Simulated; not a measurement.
Program: an electronic-structure code.

The input (input.yaml):

```yaml
accuracy: low
crystal:
  lattice:
    - [5.727565, 0.0, 0.0]
    - [2.863782, 4.960217, 0.0]
    - [0.0, 0.0, 17.676537]
  atoms:
    - { symbol: Al, position: [0.1666667, 0.1666667, 0.0565722] }
    - { symbol: Al, position: [0.6666667, 0.1666667, 0.0565722] }
    - { symbol: Al, position: [0.1666667, 0.6666667, 0.0565722] }
    - { symbol: Al, position: [0.6666667, 0.6666667, 0.0565722] }
    - { symbol: Al, position: [-0.25176426, 0.28152779, 0.21369682] }
    - { symbol: Al, position: [0.2437485, 0.36141945, 0.17811981] }
    - { symbol: Al, position: [-0.29826502, 0.84617779, 0.19899391] }
    - { symbol: Al, position: [0.23094781, 0.85601471, 0.21345376] }
    - { symbol: Al, position: [-0.13234558, -0.06542048, 0.34662602] }
    - { symbol: Al, position: [0.36994236, -0.05098075, 0.37315454] }
    - { symbol: Al, position: [-0.08074296, 0.43604465, 0.34303379] }
    - { symbol: Al, position: [0.39073226, 0.43023628, 0.31474917] }
    - { symbol: Ga, position: [0.35125424, 0.36754247, 0.46014979] }
basis:
  ecutwfc: 420.0
kpoints:
  mp_grid: { grid: [3, 3, 1] }
hamiltonian:
  xc: pbesol
  pseudopotentials: { kind: paw, paw: { folder: soft_1 } }
scf:
  occupations: { method: fermi_dirac, width: 0.05 }
  lower_state_search: "off"
  max_iter: 57
md:
  timestep: -0.5
  n_steps: 25
  ensemble: nvt_nose_hoover
  temperature: 1800.0
  initial_velocities: maxwell_boltzmann
  seed: 934162
  nose_hoover: { tau: 200.0, chain_length: 3 }
  constraints: [{ sites: [0, 1, 2, 3] }]
```

Run as:

```bash
$ dft run input.yaml --threads 1 --pin off --max-ram 3072MiB --backend cpu --events-out ev --progress --plain --runs-dir out
```

**Question.** What happens when this is run?

**Answer.** The input was rejected before any iteration.

```
Error: invalid value for `md.timestep`: must be finite and > 0; got -0.5 fs
```

The PBEsol dynamics run behind this (13 atoms in its input) lasted 0.02 s of wall time on one thread of Arm Neoverse V2. The host was shared, so the time is rough. The program was a development build.
